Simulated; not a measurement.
Species: Ne5+. Configuration: [He] 2p3 (not the ground configuration). Method: scalar-relativistic Kohn-Sham, LDA (Slater exchange, VWN5 correlation), spin-unpolarised, spherical densities, finite nucleus; Fermi nuclear charge, rms radius 3.0055 fm; computed with a radial shooting solver on a logarithmic mesh with Libxc functionals.

Radial electron density D(r) = 4 pi r^2 rho(r):

```
   r/bohr * D(r) (the largest magnitude, 10.5, reaches the edge; | marks zero)
   0.0155 |      *
  0.01747 |       *
  0.01954 |         *
  0.02186 |           *
  0.02445 |             *
  0.02735 |                *
  0.03059 |                   *
  0.03421 |                      *
  0.03858 |                          *
  0.04315 |                              *
  0.04826 |                                  *
  0.05398 |                                      *
  0.06038 |                                          *
  0.06753 |                                              *
  0.07554 |                                                 *
  0.08517 |                                                    *
  0.09526 |                                                     *
   0.1066 |                                                      *
   0.1192 |                                                     *
   0.1333 |                                                   *
   0.1491 |                                                *
   0.1668 |                                            *
    0.188 |                                        *
   0.2103 |                                   *
   0.2352 |                              *
   0.2631 |                           *
   0.2943 |                        *
   0.3292 |                      *
   0.3682 |                      *
   0.4151 |                      *
   0.4643 |                      *
   0.5194 |                      *
   0.5809 |                     *
   0.6498 |                   *
   0.7268 |                 *
   0.8129 |              *
   0.9166 |          *
    1.025 |       *
    1.147 |    *
    1.283 |  *
    1.435 | *
    1.605 |*
    1.795 *
    2.024 *
    2.263 *
    2.532 *
    2.832 *
```

D(r) has 2 maxima, at r = 0.107, 0.468 bohr, and minima at 0.399 bohr, inside which lie 2.54 electrons.

Time and hardware: the run behind this took 0.03 s (wall time) on one thread (processor not recorded).
